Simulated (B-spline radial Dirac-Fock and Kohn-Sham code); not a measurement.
# Magnetic form factor of the 5d shell of Th²⁰⁺

System: Th²⁰⁺ in the configuration [Xe] 4f14 5d2.

Input file task.json (cfg lists n, l and occupation; rrms is the nuclear radius in fm):

```json
{"items": [{
  "Z": 90,
  "q": 20,
  "cfg": [[1, 0, 2], [2, 0, 2], [2, 1, 6], [3, 0, 2], [3, 1, 6], [3, 2, 10], [4, 0, 2], [4, 1, 6], [4, 2, 10], [4, 3, 14], [5, 0, 2], [5, 1, 6], [5, 2, 2]],
  "A": 232,
  "rrms": 5.7848,
  "do": ["scatter"],
  "s": [0.0, 0.05, 0.1, 0.15, 0.2, 0.25, 0.3, 0.35, 0.4, 0.45, 0.5, 0.6, 0.7, 0.8, 0.9, 1.0, 1.1, 1.2, 1.4, 1.6, 1.8, 2.0, 2.5, 3.0, 3.5, 4.0, 5.0, 6.0],
  "pz": [0, 0.1, 0.15, 0.21, 0.31, 0.45, 0.66, 0.97, 1.4, 2.1, 3.0, 4.4, 6.4, 9.4, 14.0, 20.0, 29.0, 43.0, 63.0, 91.0, 130.0],
  "hv_scatter": [1000, 2000, 10000, 17479.3, 30000, 200000, 500000, 1000000]
}]}
```

Command: `python xray_run.py task.json out`

Method: Dirac-Fock densities. Computed with an atomic code on a B-spline grid. ⟨j_K⟩ is the integral of the 5d radial density with the spherical Bessel function j_K(4πsr), s = sin θ/λ.

| s (Å⁻¹) | ⟨j0⟩ | ⟨j2⟩ | ⟨j4⟩ |
| --- | --- | --- | --- |
| 0 | 1.0000 | 0.0000 | 0.0000 |
| 0.05 | 0.9863 | 0.0055 | 0.0000 |
| 0.1 | 0.9461 | 0.0213 | 0.0002 |
| 0.15 | 0.8823 | 0.0460 | 0.0008 |
| 0.2 | 0.7988 | 0.0773 | 0.0023 |
| 0.25 | 0.7012 | 0.1121 | 0.0053 |
| 0.3 | 0.5952 | 0.1474 | 0.0103 |
| 0.35 | 0.4867 | 0.1802 | 0.0175 |
| 0.4 | 0.3812 | 0.2079 | 0.0270 |
| 0.45 | 0.2833 | 0.2285 | 0.0387 |
| 0.5 | 0.1966 | 0.2409 | 0.0521 |
| 0.6 | 0.0647 | 0.2398 | 0.0814 |
| 0.7 | -0.0097 | 0.2092 | 0.1086 |
| 0.8 | -0.0358 | 0.1606 | 0.1277 |
| 0.9 | -0.0296 | 0.1070 | 0.1350 |
| 1 | -0.0077 | 0.0590 | 0.1301 |
| 1.1 | 0.0171 | 0.0227 | 0.1152 |
| 1.2 | 0.0370 | 0.0001 | 0.0939 |
| 1.4 | 0.0521 | -0.0111 | 0.0477 |
| 1.6 | 0.0417 | 0.0017 | 0.0137 |

Radial moments of the shell: ⟨r²⟩ = 0.7477, ⟨r⁴⟩ = 0.7818, ⟨r⁶⟩ = 1.056 in powers of bohr.
